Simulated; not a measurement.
A nudged elastic band was laid between two geometries of CH₇NSi₂ (11 atoms, charge 0, multiplicity 1).

Level of theory: UKS PBE-D4/def2-SVP.

```json
{
  "movable images": "7",
  "climbing image": "yes",
  "spring": "5.0 eV/Å²",
  "optimiser": "quadratic models (default)",
  "start path": "through a guess of the saddle point",
  "force threshold": "0.05 eV/Å",
  "iteration limit": "60",
  "end points": "relaxed"
}
```

Image 0:

```xyz
11
Properties=species:S:1:pos:R:3
C -0.746 2.175 0.399
N -1.047 0.995 0.026
Si -0.366 -0.496 0.697
Si 0.908 -1.476 -1.022
H -0.030 2.426 1.226
H -1.208 3.057 -0.105
H -1.516 -1.393 1.063
H 0.492 -0.273 1.929
H 0.051 -1.732 -2.232
H 2.037 -0.557 -1.408
H 1.492 -2.783 -0.552
```

Image 8:

```xyz
11
Properties=species:S:1:pos:R:3
C -0.904 1.935 0.571
N -0.881 0.652 0.302
Si -0.110 -0.825 1.147
Si 0.929 -1.609 -0.841
H -0.215 2.328 1.334
H -1.614 2.609 0.067
H -1.549 0.371 -0.432
H 1.013 -0.035 1.826
H -0.150 -1.840 -1.878
H 1.955 -0.702 -1.483
H 1.592 -2.940 -0.593
```

(1) What changes between the two ends?

(2) What energy profile does the band end with?

(3) What is the geometry of the highest image?

(4) What are the harmonic wavenumbers there?

The band took 15 iterations and about 8 core-minutes.

Answers

(1) Bonds broken: Si3–H7. Bonds formed: N2–H7.

(2) It converged. The highest image is number 5 of 0 to 8, 207.4 kJ/mol above the first end and 147.7 kJ/mol above the last; the last end lies 59.7 kJ/mol above the first. A vibrational analysis at the climbing image gives one clearly imaginary mode, 1386i cm⁻¹: a first-order saddle point. The orbitals stay closed-shell, which can raise the energy where a bond breaks towards radicals; this wasn't checked here.

```
image  path coordinate (Å)  energy (kJ/mol)  Si3–H7 (Å)  N2–H7 (Å)
    0                 0.00              0.0        1.50       2.65
    1                 0.49              1.1        1.50       2.62
    2                 0.98              7.8        1.50       2.52
    3                 1.46             36.8        1.50       2.26
    4                 1.95            122.7        1.54       1.84
    5                 2.44            207.4        1.69       1.36
    6                 2.95            124.7        2.03       1.06
    7                 3.46             67.0        2.33       1.03
    8                 3.96             59.7        2.45       1.03
```

(3) 
```xyz
11
Properties=species:S:1:pos:R:3:forces:R:3
C -0.947 2.126 0.509 0.00 -0.02 -0.01
N -0.700 0.893 0.201 0.02 0.00 0.01
Si -0.004 -0.604 0.886 -0.02 0.02 -0.01
Si 0.952 -1.625 -0.997 0.00 0.00 0.01
H -0.419 2.648 1.336 0.00 0.00 0.00
H -1.713 2.700 -0.050 0.00 0.00 0.00
H -1.539 -0.164 0.334 0.00 0.01 0.00
H 0.974 -0.427 2.047 0.01 0.00 0.00
H -0.093 -1.738 -2.073 0.00 0.00 0.00
H 2.130 -0.858 -1.544 0.00 0.00 0.00
H 1.423 -3.007 -0.627 0.00 0.00 0.00
```

(4) 1386i, 94, 108, 179, 266, 404, 452, 495, 525, 598, 685, 711, 827, 861, 891, 897, 906, 1127, 1418, 1586, 1690, 2018, 2141, 2159, 2171, 2971, 3078 cm⁻¹.

Run time: 4.1 min on 2 threads of Arm Neoverse V2 (shared host), peak memory 0.16 GiB.
